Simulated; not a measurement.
Reactions of CH8O2Si2, SMILES `OC[SiH2][SiH2]O`.

Program: an electronic-structure code. Geometries: PBE0-D4/def2-TZVP. ΔE: electronic, gas phase. CBS: MP2 limit from def2 TZ/QZ plus the TZ coupled-cluster correction, frozen cores. This one scheme is used for every species. Functionals use def2-TZVPP. Elements past krypton have def2 core potentials. For As, I, In outer-core shells are correlated without core-valence functions, which leaves a few kJ/mol of doubt a bond. Scalar relativity is left out up to krypton. Each species was taken in one conformer, which may not be the lowest. Close contacts that the SMILES don't draw, and that count in the energies: In···O 2.48 Å in `OC[CH2][InH2]`.

| reaction | r2SCAN-D4 (kJ/mol) | CCSD(T)/CBS(def2) (kJ/mol) |
| --- | --- | --- |
| `OC[SiH2][SiH2]O` + `[InH2][I]` → `O[CH2][InH][I]` + `O[SiH2][SiH3]` | 2 | 1 |
| `OC[SiH2][SiH2]O` + `[AsH3]` → `OC[SiH2][AsH2]` + `O[SiH3]` | -37 | -42 |
| `OC[SiH2][SiH2]O` + `O=CO` → `O=CO[SiH2][SiH2]O` + CH₃OH | -109 | -111 |
| `OC[SiH2][SiH2]O` + `[CH3][InH2]` → `OC[CH2][InH2]` + `O[SiH2][SiH3]` | -8 | -14 |
| `OC[SiH2][SiH2]O` + H–F → `O[SiH2][SiH2]F` + CH₃OH | -139 | -136 |
| `OC[SiH2][SiH2]O` + `O[SiH3]` → `O[SiH2][SiH2]O[SiH3]` + CH₃OH | -114 | -117 |
| `OC[SiH2][SiH2]O` + `C=C` → `C=C[SiH2][SiH2]O` + CH₃OH | -19 | -20 |

Largest T1 diagnostic: 0.016, for `O=CO`.

Wall-clock times of runs on species here: PBE0-D4/def2-TZVP vibrational analysis (14 runs), 1.2 s to 4 min each. They ran on 2 to 4 threads of various AMD EPYC, Arm Neoverse and Intel Xeon processors (where recorded). Some shared hosts; development build.
